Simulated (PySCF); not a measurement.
A PySCF script (with the pyscf-properties extension) for the NMR shieldings of `C[NH2+]CO[Si](C)(C)C`, [C5H16NOSi]+, on a GFN2-xTB geometry:

```python
import basis_set_exchange as bse
import numpy as np
from pyscf import gto, dft
from pyscf.prop import nmr

atoms = """
C     2.876797    0.079675   -0.461060
N     1.938286   -0.943364    0.040562
C     1.118056   -0.427480    1.218768
O     0.302411    0.545287    0.772149
Si   -1.208745    0.372216    0.000696
C    -1.512665    2.145716   -0.563500
C    -0.921618   -0.846555   -1.454341
C    -2.445111   -0.366225    1.232125
H     3.299703   -0.225028   -1.415504
H     3.682138    0.229992    0.254734
H     2.334204    1.015665   -0.585624
H     1.242044   -1.151052   -0.696773
H     2.441782   -1.800700    0.288713
H     0.583383   -1.288063    1.640843
H     1.819486   -0.022883    1.958235
H    -1.411771    2.844318    0.261062
H    -0.821882    2.455581   -1.342211
H    -2.516146    2.250863   -0.960791
H    -1.820029   -0.901269   -2.061283
H    -0.129967   -0.527252   -2.132075
H    -0.727179   -1.868268   -1.127651
H    -3.431880   -0.454874    0.789798
H    -2.543533    0.262915    2.112537
H    -2.159500   -1.359452    1.572010
"""
names = dict.fromkeys(["C", "N", "O", "Si", "H"], "pcSseg-1")
basis = {el: gto.basis.parse(bse.get_basis(n, elements=[el], fmt="nwchem")) for el, n in names.items()}
mol = gto.M(atom=atoms, basis=basis, charge=1, verbose=0)
mf = dft.RKS(mol, xc="PBE0")
mf.grids.level = 2
mf.grids.alignment = dft.numint.BLKSIZE   # the property module wants whole blocks of grid points
mf.conv_tol = 1e-9
mf.kernel()

calc = nmr.RKS(mf)   # GIAO
C = mf.mo_coeff
Co = C[:, mf.mo_occ > 0]
resp = mf.gen_response(singlet=True, hermi=2)
def vind(x):   # induced exchange potential for any number of trial vectors
    d = np.einsum("pi,xij,qj->xpq", C, 2 * x.reshape(-1, C.shape[1], Co.shape[1]), Co, optimize=True)
    return np.einsum("xpq,pi,qj->xij", resp(d - d.transpose(0, 2, 1)), C, Co, optimize=True).ravel()
mo1, _ = nmr.rhf.solve_mo1(calc, with_cphf=vind)
sigma = calc.kernel(mo1)
for i, s in enumerate(sigma):   # ppm
    w = np.linalg.eigvalsh((s + s.T) / 2)
    print("%2d %-2s iso %8.1f  s11 %8.1f  s22 %8.1f  s33 %8.1f" % (i, mol.atom_pure_symbol(i), w.mean(), *w))
```

Problem. What does it print?

Solution. 
```
 0 C  iso    155.1  s11    129.6  s22    146.3  s33    189.4
 1 N  iso    188.9  s11    162.1  s22    192.3  s33    212.3
 2 C  iso    105.1  s11     78.7  s22    110.5  s33    126.0
 3 O  iso    271.5  s11    218.2  s22    247.0  s33    349.4
 4 Si iso    311.8  s11    275.4  s22    318.7  s33    341.2
 5 C  iso    186.3  s11    177.0  s22    185.9  s33    195.9
 6 C  iso    184.8  s11    174.6  s22    183.7  s33    196.1
 7 C  iso    188.8  s11    179.2  s22    187.4  s33    199.8
 8 H  iso     28.6  s11     24.0  s22     25.8  s33     35.9
 9 H  iso     28.8  s11     24.4  s22     25.7  s33     36.3
10 H  iso     27.7  s11     22.4  s22     29.1  s33     31.7
11 H  iso     26.2  s11     18.5  s22     22.3  s33     37.8
12 H  iso     27.4  s11     20.0  s22     24.2  s33     38.0
13 H  iso     26.4  s11     21.7  s22     27.0  s33     30.5
14 H  iso     26.6  s11     21.6  s22     25.8  s33     32.4
15 H  iso     30.8  s11     26.4  s22     28.0  s33     38.0
16 H  iso     31.1  s11     26.4  s22     29.2  s33     37.6
17 H  iso     31.3  s11     26.6  s22     28.1  s33     39.1
18 H  iso     30.7  s11     26.1  s22     27.3  s33     38.5
19 H  iso     31.9  s11     28.0  s22     30.0  s33     37.6
20 H  iso     31.6  s11     28.4  s22     29.5  s33     36.9
21 H  iso     31.2  s11     26.7  s22     28.0  s33     38.8
22 H  iso     31.1  s11     26.4  s22     27.9  s33     38.8
23 H  iso     31.1  s11     26.4  s22     29.6  s33     37.5
```

These numbers come from an equivalent density-fitted implementation of the same equations, which agrees with the script to about 0.01 ppm for H and up to a few tenths of a ppm for heavy atoms, so last digits may differ.

Problem. Turn these shieldings into chemical shifts. Chemical shifts δ = σref − σ; TMS for 13C (186.93 ppm), 29Si (349.16 ppm), 1H (31.72 ppm); 15N (267.73 ppm) against NH3; H2O for 17O (336.08 ppm), all at this level.

Solution. Averaging equivalent atoms: C 2: 81.9; C 0: 31.8; C 5/6/7: 0.3; N 1: 78.8; O 3: 64.6; Si 4: 37.4; H 13/14: 5.22; H 11/12: 4.91; H 8/9/10: 3.36; H 15/16/17/18/19/20/21/22/23: 0.53 ppm. Experimental scales use liquid or dissolved standards, which lie at an offset from isolated NH3 (liquid NH3: subtract about 20 ppm) and H2O (liquid H2O: subtract about 36 ppm).

Size and cost of the density-fitted run: 223 basis functions, 43 s wall time on 1 thread of an Arm Neoverse V1, shared host; peak memory 1 GiB.
